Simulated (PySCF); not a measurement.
Species: C5H12Se.
Z-matrix (Å and degrees, PBE0-D3(BJ)/def2-SVP geometry), rows numbered from 1:
```
C 
C   1  1.5209
C   2  1.5210  1  114.47
Se  3  1.9576  2  112.00  1   -65.20
C   4  1.9535  3   96.34  2  -179.48
C   5  1.5163  4  110.78  3   179.32
H   1  1.1003  2  111.16  3  -179.10
H   1  1.1020  2  111.09  3   -59.13
H   1  1.1009  2  111.63  3    60.48
H   2  1.1038  1  110.04  3  -123.32
H   2  1.1040  1  109.42  3   120.83
H   3  1.1023  2  110.77  1    55.40
H   3  1.1008  2  110.54  1   175.14
H   5  1.1012  4  107.93  3    57.54
H   5  1.1010  4  107.91  3   -58.89
H   6  1.1012  5  110.52  4  -179.62
H   6  1.1009  5  111.38  4   -59.85
H   6  1.1008  5  111.38  4    60.59
```

Theory: core-valence-separated Tamm–Dancoff BHandHLYP/aug-pcX-1 (pcseg-1 on H, def2-SVPD on Se) in PySCF, non-relativistic, gas phase, PBE0-D3(BJ)/def2-SVP geometry. Absolute energies from this functional tend to lie a few eV below measured edges; no shift was applied.

(1) Give energies, oscillator strengths and core holes at the C K edge.

## Answers

(1) 
```
E (eV)       f  core hole on          main final orbital
284.91  0.0521            C3                      spread
284.96  0.0505            C5                      spread
285.26  0.0086            C1               LUMO+2 (34 %)
285.34  0.0069            C6                 LUMO (71 %)
285.53  0.0141            C2               LUMO+1 (40 %)
285.97  0.0262            C1                      spread
286.12  0.0246            C1               LUMO+5 (42 %)
286.15  0.0155            C3               LUMO+1 (70 %)
286.20  0.0456       C5 + C6  spread (2 roots, f summed)
286.24  0.0312            C2                      spread
286.28  0.0009            C1               LUMO+3 (41 %)
286.37  0.0271            C6                      spread
286.47  0.0002            C6               LUMO+4 (37 %)
286.69  0.0024            C2               LUMO+2 (43 %)
286.77  0.0309            C3               LUMO+3 (33 %)
286.79  0.0025            C2                      spread
286.83  0.0339            C5                      spread
286.90  0.0028            C1               LUMO+1 (39 %)
286.92  0.0065            C6               LUMO+1 (46 %)
287.11  0.0026            C1                      spread
287.12  0.0037            C2               LUMO+3 (34 %)
287.21  0.0017            C3                 LUMO (41 %)
```

The first line with a tenth or more of the strongest one's intensity is at 284.91 eV (f = 0.052), with the hole on C3 (sp3 carbon bound to selenium). It is also the strongest listed.

Roots within 0.03 eV whose holes lie on the same, on equivalent or on shared atoms are summed into one line, and the highest roots are left out, as the search may have cut off their partners. Final orbitals are the ground state's empty Kohn–Sham orbitals.

Problem. What is the summed oscillator strength of the listed C K lines, and their intensity-weighted mean energy?

Solution. Σf = 0.391 over 22 lines from 284.91 to 287.21 eV; the weighted mean is 285.94 eV. The strongest line holds 13 % of the sum.

Only the lowest roots of each edge were sought. Relativistic effects, spin–orbit coupling among them, are left out although an element past zinc is present.

One conformer stands for the species.

Run time: the PySCF run behind this (18 atoms in its input) took 50 s on one thread of AMD EPYC, with a peak memory of 1.3 GiB. The host was shared, so the time is rough.
